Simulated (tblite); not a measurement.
A structure optimised at GFN2-xTB (Å):
```
atom  x, y, z in Å
C1     1.547    1.700    0.162
N2     1.472    0.428    0.655
C3     0.926   -0.663   -0.138
C4    -0.486   -0.963    0.294
C5    -0.729   -1.983    1.132
C6    -1.557   -0.078   -0.122
C7    -1.439    1.016   -0.872
H8     1.851    1.821   -0.860
H9     1.666    2.510    0.853
H10    1.217    0.366    1.632
H11    1.553   -1.547    0.022
H12    0.975   -0.386   -1.192
H13    0.050   -2.652    1.455
H14   -1.717   -2.177    1.513
H15   -2.540   -0.370    0.228
H16   -0.496    1.378   -1.241
H17   -2.301    1.612   -1.118
```

Doublet state.

Q: Which heavy atoms are bonded, and with what formal order?

A: C1–N2 1.37 Å (single); N2–C3 1.46 Å (single); C3–C4 1.51 Å (single); C4–C5 1.34 Å (double); C4–C6 1.45 Å (single); C6–C7 1.33 Å (double). Bonds to hydrogen (Å): C1–H8 1.07; C1–H9 1.07; N2–H10 1.01; C3–H11 1.10; C3–H12 1.09; C5–H13 1.08; C5–H14 1.08; C6–H15 1.08; C7–H16 1.08; C7–H17 1.08.

Q: Write the SMILES.

A: `[CH2]NCC(=C)C=C`, C6H10N.

Q: Name the point group.

A: C1 (no symmetry element, even within 0.4 Å).

Q: Classify the heavy atoms.

A: C1: carbon bonded to N and 2 H; N2: nitrogen bonded to 2 C and H; C3: carbon bonded to C, N and 2 H; C4: carbon bonded to 3 C; C5: carbon bonded to C and 2 H; C6: carbon bonded to 2 C and H; C7: carbon bonded to C and 2 H.

Q: What is the arrangement about N2?

A: It has 3 neighbours (C1, C3, H10) and has angles 121.5°, 114.8° and 112.7°, sum 348.9°, 0.24 Å off the plane of its three neighbours.

Q: What is the arrangement about C3?

A: It has 4 neighbours (N2, C4, H11, H12) and is tetrahedral (angles from 108.1° to 111.7°).

The numbers are calculated, not measured.

Run time: the GFN2-xTB geometry optimisation behind this (17 atoms in its input) took 0.45 s of wall time on one thread of Arm Neoverse N1, with a peak memory of 0.18 GiB. The host was shared with other jobs.
